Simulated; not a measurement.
Program: an electronic-structure code. Geometries: PBE0-D4/def2-TZVP. ΔE: electronic, gas phase. CCSD(T)/CBS adds triple-zeta CCSD(T) − MP2 to the extrapolated MP2 energy (def2 sets, frozen cores). This one scheme is used for every species. One conformer a species, not always the lowest.

Reaction (formal exchange of groups at the Si–Si bond): `CO[SiH](N)[SiH3]` + `CCF` → `CC(F)[SiH3]` + `CO[SiH2]N`

```json
{"level": "MP2/def2-TZVPP", "ΔE (kJ/mol)": "13.9"}
{"level": "MP2/def2-QZVPP", "ΔE (kJ/mol)": "13.1"}
```

Question: What does CCSD(T)/CBS give? (Estimate.)

Answer: the program gave: +17.5 kJ/mol. The listed levels differ from it by -3.6, -4.4 kJ/mol.

Largest T1 diagnostic among the species: 0.012.

The D4 term adds +3.1 kJ/mol with B3LYP and +2.1 kJ/mol with PBE0; it sums over pairs of atoms, weighted by their polarisabilities, and B3LYP, whose exchange is more repulsive, gets the larger term.

B3LYP here is the variant with VWN-RPA as its local correlation; programs differ in this.

CCSD(T)/CBS has its own doubt, a few kJ/mol and more with outer-core shells, so smaller differences from it don't rank the levels.

Wall times of runs on species here: PBE0-D4/def2-TZVP vibrational analysis (2 runs), 30 s to 3.2 min each. They ran on 2 threads of Arm Neoverse V1 (where recorded). Some shared hosts; development build.
